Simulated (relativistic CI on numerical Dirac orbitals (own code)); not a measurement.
Og XCII: computed level list

Calculated at this level of theory: Dirac-Coulomb-Breit CI, orbitals from a KLI potential per configuration, model QED (radiative potential, 1s self-energy scaled to tabulated hydrogen-like ionisation energies up to Z = 110 and extrapolated), unscaled Slater integrals (own radial code, finite nucleus).

CI space (outside the closed core [Ne]): 3s2 3p6 3d9, 3s2 3p5 3d10, 3s 3p6 3d10, 3s2 3p6 3d8 4s, 3s2 3p6 3d8 4p, 3s2 3p6 3d8 4d, 3s2 3p6 3d7 4s2, 3s2 3p5 3d9 4s, 3s2 3p4 3d10 4s, 3s2 3p6 3d8 4f, 3s2 3p6 3d7 4s 4p, 3s2 3p4 3d10 4p, 3s2 3p5 3d9 4p, 3s2 3p6 3d7 4s 4d, 3s2 3p4 3d10 4d, 3s2 3p6 3d7 4p2, 3s2 3p6 3d8 5s, 3s2 3p5 3d8 4s2, 3s2 3p5 3d9 4d, 3s2 3p6 3d8 5p, 3s 3p5 3d10 4s, 3s2 3p6 3d7 4p 4d, 3s2 3p5 3d9 4f, 3s2 3p5 3d8 4s 4p, 3s2 3p6 3d8 5d, 3s2 3p6 3d8 5f, 3s2 3p6 3d8 5g, 3s 3p6 3d9 4s, 3s2 3p6 3d7 4d2, 3s 3p5 3d10 4p, 3s2 3p5 3d8 4s 4d, 3s2 3p5 3d8 4p2, 3s2 3p4 3d9 4s2, 3s2 3p6 3d8 6s, 3s 3p5 3d10 4d, 3s 3p6 3d8 4s2. Levels of other configurations are missing.

| No. | Configuration | Term | J | E (10³ cm⁻¹) | % | Next component (%) |
| --- | --- | --- | --- | --- | --- | --- |
| 41 | 3s2 3p5 3d9 4s | 2P° | 1/2 | 45777.8 | 79 | 11 4P° |
| 42 | 3s2 3p5 3d9 4s | 2P° | 3/2 | 45785.7 | 65 | 25 4P° |
| 43 | 3d8(3F) 4p | 4G° | 5/2 | 46280.4 | 47 | 38 2F° |
| 44 | 3d8(3F) 4p | 2D° | 3/2 | 46372.4 | 43 | 30 4F° |
| 45 | 3d8(1S) 4p | 2P° | 1/2 | 46696.0 | 55 | 32 4D° |
| 46 | 3s2 3p5 3d9 4p | 4D | 7/2 | 46890.8 | 54 | 25 4F |
| 47 | 3s2 3p5 3d9 4p | 2G | 9/2 | 46915.7 | 44 | 31 4G |
| 48 | 3s2 3p5 3d9 4p | 2P | 3/2 | 47054.3 | 31 | 27 2D |
| 49 | 3s2 3p5 3d9 4p | 2F | 5/2 | 47058.6 | 39 | 30 2D |
| 50 | 3s2 3p5 3d9 4p | 4P | 5/2 | 47259.6 | 34 | 27 2D |
| 51 | 3s2 3p5 3d9 4p | 2F | 7/2 | 47299.2 | 39 | 24 4F |
| 52 | 3s2 3p5 3d9 4p | 2D | 3/2 | 47459.4 | 55 | 18 2P |
| 53 | 3s2 3p5 3d9 4p | 2P | 1/2 | 47464.9 | 43 | 27 2S |
| 54 | 3d8(3F) 4p | 4G° | 11/2 | 47555.6 | 82 | 18 2H° |
| 55 | 3d8(3F) 4p | 4F° | 9/2 | 47618.5 | 56 | 38 2G° |
| 56 | 3d8(3F) 4p | 2F° | 7/2 | 47640.6 | 52 | 32 4D° |
| 57 | 3d8(3F) 4p | 2D° | 5/2 | 47652.9 | 57 | 22 2F° |
| 58 | 3d8(1D) 4p | 2D° | 5/2 | 47737.8 | 55 | 25 4P° |
| 59 | 3d8(1D) 4p | 2F° | 7/2 | 47760.7 | 47 | 43 4D° |
| 60 | 3d8(1D) 4p | 2P° | 1/2 | 47793.8 | 60 | 24 2S° |
| 61 | 3d8(3P) 4p | 2P° | 3/2 | 47804.3 | 51 | 27 2D° |
| 62 | 3d8(1S) 4p | 2P° | 3/2 | 48092.9 | 58 | 14 2D° |
| 63 | 3d8(3F) 4d | 2H | 11/2 | 49930.8 | 46 | 28 4H |
| 64 | 3d8(3F) 4d | 4P | 5/2 | 49947.2 | 38 | 27 4D |
| 65 | 3d8(3F) 4d | 4F | 7/2 | 49972.3 | 30 | 27 4D |
| 66 | 3d8(3F) 4d | 2G | 9/2 | 49987.5 | 32 | 30 4G |
| 67 | 3d8(1D) 4d | 2F | 5/2 | 50093.1 | 41 | 20 2D |
| 68 | 3d8(1D) 4d | 2D | 3/2 | 50099.7 | 43 | 22 4D |
| 69 | 3d8(1D) 4d | 2G | 7/2 | 50121.8 | 41 | 29 2F |
| 70 | 3d8(3P) 4d | 4P | 1/2 | 50165.8 | 36 | 34 2P |
| 71 | 3s2 3p5 3d9 4s | 4D° | 5/2 | 50316.9 | 42 | 28 2D° |
| 72 | 3s2 3p5 3d9 4s | 4D° | 3/2 | 50337.8 | 38 | 31 2D° |
| 73 | 3s2 3p5 3d9 4s | 4P° | 1/2 | 50436.4 | 78 | 18 4D° |
| 74 | 3s2 3p5 3d9 4s | 2F° | 7/2 | 50440.8 | 55 | 40 4F° |
| 75 | 3d8(1S) 4d | 2D | 3/2 | 50448.7 | 62 | 21 4F |
| 76 | 3s2 3p5 3d9 4s | 4P° | 3/2 | 50472.1 | 36 | 34 2D° |
| 77 | 3s2 3p5 3d9 4s | 2F° | 5/2 | 50480.7 | 68 | 25 4F° |
| 78 | 3s2 3p5 3d9 4s | 2P° | 1/2 | 50510.5 | 71 | 22 4D° |
| 79 | 3d8(3F) 4d | 4H | 13/2 | 51802.7 | 82 | 18 2I |
| 80 | 3d8(3F) 4d | 2P | 3/2 | 51821.8 | 53 | 26 2D |
| 81 | 3d8(3F) 4d | 2F | 7/2 | 51828.7 | 53 | 31 4D |
| 82 | 3d8(3F) 4d | 4G | 11/2 | 51853.1 | 64 | 33 2H |
| 83 | 3d8(3F) 4d | 2G | 9/2 | 51898.9 | 46 | 46 4F |
| 84 | 3d8(1D) 4d | 2D | 5/2 | 51942.2 | 52 | 20 2F |
| 85 | 3d8(1D) 4d | 2F | 7/2 | 51985.8 | 54 | 29 4D |
| 86 | 3s2 3p5 3d9 4p | 4F | 5/2 | 52000.9 | 31 | 27 2F |
| 87 | 3s2 3p5 3d9 4p | 4D | 3/2 | 52016.4 | 31 | 21 4F |
| 88 | 3d8(3P) 4d | 4F | 9/2 | 52027.9 | 46 | 45 2G |
| 89 | 3d8(3P) 4d | 2P | 1/2 | 52054.8 | 54 | 29 2S |
| 90 | 3d8(1D) 4d | 2P | 3/2 | 52071.5 | 49 | 31 2D |
| 91 | 3s2 3p5 3d9 4p | 4D | 1/2 | 52107.6 | 74 | 22 2P |
| 92 | 3s2 3p5 3d9 4p | 2G | 7/2 | 52130.1 | 41 | 29 4G |
| 93 | 3s2 3p5 3d9 4p | 4D | 3/2 | 52167.5 | 25 | 25 2D |
| 94 | 3s2 3p5 3d9 4p | 2D | 5/2 | 52170.3 | 38 | 22 2F |
| 95 | 3s2 3p5 3d9 4p | 4P | 1/2 | 52214.3 | 37 | 24 2S |
| 96 | 3d8(1S) 4d | 2D | 5/2 | 52313.9 | 48 | 22 4P |
| 97 | 3d8(1S) 4d | 2D | 5/2 | 52400.1 | 55 | 15 4D |
| 98 | 3d8(3F) 4p | 4G° | 9/2 | 52471.4 | 69 | 24 2G° |
| 99 | 3d8(3F) 4p | 4D° | 5/2 | 52498.7 | 47 | 33 2F° |
| 100 | 3d8(3F) 4p | 4F° | 7/2 | 52505.9 | 58 | 18 2G° |
| 101 | 3d8(3F) 4p | 4D° | 3/2 | 52528.0 | 50 | 41 2D° |
| 102 | 3d8(3P) 4p | 4P° | 5/2 | 52620.1 | 43 | 24 2D° |
| 103 | 3d8(3P) 4p | 4D° | 7/2 | 52624.4 | 44 | 26 2G° |
| 104 | 3d8(1G) 4p | 2H° | 11/2 | 52634.1 | 82 | 18 4G° |
| 105 | 3d8(3P) 4p | 2P° | 3/2 | 52673.4 | 36 | 32 2D° |
| 106 | 3d8(1D) 4p | 2P° | 1/2 | 52693.3 | 38 | 29 4D° |
| 107 | 3d8(1G) 4p | 2F° | 5/2 | 52696.1 | 79 | 15 2D° |
| 108 | 3d8(1G) 4p | 2G° | 7/2 | 52724.0 | 43 | 42 2F° |
| 109 | 3d8(1G) 4p | 2G° | 9/2 | 52739.6 | 66 | 21 2H° |
| 110 | 3d8(3P) 4p | 4D° | 5/2 | 52745.7 | 57 | 31 2D° |

Energies count from the lowest computed level; ° marks odd parity. Percentages are summed over parent terms; the parents shown are those of the largest component, closed shells are left out there.

The mean weight of the leading LS term, summed over parents, in these 70 levels is 51 %, and that of the leading jj configuration (from the same eigenvectors) 99 %, so jj coupling describes them better and the LS labels are nominal.

At this charge energies of transitions that change n are usually good to better than 1 %, and those within a shell (Δn = 0) to a few per cent.

LS names give the leading component of a level, which can be under half, so a name can repeat, a term be missing and a line seem to break the LS rules.

Timing: the run behind this took 5.9 s (wall time) on one thread (processor not recorded).
